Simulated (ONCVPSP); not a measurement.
Pseudopotential generation for astatine (At): ONCV, Wu-Cohen, scalar-relativistic.

```
Element                 : astatine (At)
Generator               : ONCVPSP 4.0.1
Type                    : optimised norm-conserving Vanderbilt (ONCV)
Functional              : Wu-Cohen
Relativity              : scalar-relativistic
Frozen core             : [Xe] 4f14 5d10
Valence charge          : 7
Reference configuration : 6s2 6p2 (charge +3)
Partial waves           : 6s: rc 1.75 bohr, ncon 4, nbas 9, qcut 3.4 1/bohr, 2 projectors, debl 1.2 Ha; 6p: rc 1.85 bohr, ncon 4, nbas 8, qcut 5.2 1/bohr, 2 projectors, debl 3.2 Ha; d scattering state at 0.04 Ha: rc 1.65 bohr, ncon 4, nbas 8, qcut 5.3 1/bohr, 2 projectors, debl 2.5 Ha
Local potential         : polynomial inside 1.10 bohr (lpopt 5, dvloc0 0 Ha)
Core correction         : Teter function, parameters optimised by the program
```

All-electron outer shells of the reference configuration (Wu-Cohen, scalar-relativistic, ld1.x):

| shell | level (eV) | outermost node (bohr) | outermost maximum (bohr) |
| --- | --- | --- | --- |
| 5p | -147.04 | 0.46 | 0.81 |
| 5d | -69.61 | 0.49 | 0.96 |
| 6s | -47.44 | 0.93 | 1.68 |
| 6p | -32.41 | 1.06 | 2.03 |

**Question.** Is a potential produced?

**Answer.** No. ONCVPSP 4.0.1 stopped with "optimize: ERROR ps0norm > uunorm, code will stop": the continuity conditions at rc already need more norm inside rc than the all-electron wave has, so norm conservation cannot be met. It happened in the d channel.

The ONCVPSP run behind this lasted 1.2 s of wall time on one thread (processor not recorded).
